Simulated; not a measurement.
C2H4AlBrO (`O=[C]([AlH2])CBr`). The species carries charge 0 and has multiplicity 1. Geometry: relaxed with PBE0-D4/def2-TZVP. It is one conformer, not always the lowest.

```xyz
9

O    -1.079    1.412    1.125
C    -0.452    0.592    0.505
Al    0.764   -0.960    1.054
C    -0.532    0.662   -1.037
Br    0.614   -0.810   -1.649
H     2.271   -0.626    1.416
H     0.076   -2.335    1.441
H    -0.125    1.588   -1.440
H    -1.537    0.477   -1.416
```

Question: What is the dipole moment at PBE/def2-TZVPP? (An estimate is asked.)

Answer: Computed: 2.65 D, with components (-0.05, 0.01, -2.65) D in this frame, pointing from negative to positive charge.

Question: And with r2SCAN, B3LYP, ωB97M-V? (An estimate is asked.)

Answer: the program gave: r2SCAN 2.70 D, B3LYP 2.75 D, ωB97M-V 2.79 D.

Question: Give the Mulliken charges with PBE, r2SCAN, ωB97M-V in def2-TZVPP. (Best estimate.)

Answer: Computed: 
```tsv
atom	PBE	r2SCAN	ωB97M-V
O1	-0.21	-0.29	-0.27
C2	-0.02	0.01	-0.03
Al3	0.32	0.46	0.37
C4	-0.06	0.01	-0.12
Br5	-0.04	-0.06	-0.02
H6	-0.13	-0.18	-0.13
H7	-0.13	-0.18	-0.13
H8	0.14	0.11	0.16
H9	0.14	0.11	0.16
```

B3LYP here is the variant with VWN-RPA as its local correlation; programs differ in this.

Wall times of runs on this molecule (9 atoms): PBE0-D4/def2-TZVPP single point, 3.6 s; B97M-V/def2-TZVPP single point, 12 s; wB97M-V/def2-TZVPP single point, 14 s; PBE0-D4/def2-TZVP relaxation, 34 s; PBE0-D4/def2-TZVP vibrational analysis, 2.6 min. They ran on 4 threads of Arm Neoverse V2. The hosts were shared, so the times are rough. The program was a development build.
